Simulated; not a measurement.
Values are calculated unless marked as measured or tabulated.
Ne, 10 electrons, occupied as [He] 2s2 2p5 3s1 (not the ground configuration).

Code: a radial shooting solver on a logarithmic mesh with Libxc functionals. Model: scalar-relativistic Kohn-Sham, PBE, spin-unpolarised, spherical densities, finite nucleus; Fermi nuclear charge, rms radius 3.0055 fm.

Energy parts (eV):
| part | energy |
|---|---|
| total | -3493.062 |
| kinetic | 3492.845 |
| electron-nucleus | -8330.879 |
| Hartree | 1669.831 |
| exchange-correlation | -324.860 |

Orbitals (lengths in bohr, moments of r in powers of bohr; <r^-3> diverges for s and p1/2; r(max) is where P^2 peaks):
| orbital | occ. | eigenvalue (eV) | <r^-3> | r(max) |
|---|---|---|---|---|
| 1s | 2 | -846.0347 | - | 0.1026 |
| 2s | 2 | -48.3501 | - | 0.6719 |
| 2p | 5 | -25.0013 | 12.79 | 0.6037 |
| 3s | 1 | -2.6290 | - | 3.526 |
| 3p | 0 | -0.7952 | 0.2127 | 5.004 |

The highest occupied level is 3s at -2.629 eV. The electron density at the nucleus is 651.4 e/bohr^3 (large components only). Summed over all electrons, <r^2> = 29.05 bohr^2, which gives a Langevin (diamagnetic) susceptibility term of -23 x 10^-6 cm^3/mol. The density falls to 0.001 e/bohr^3 at r = 4.27 bohr.

Run time: the calculation behind this took 0.05 s (wall time) on one thread (processor not recorded).
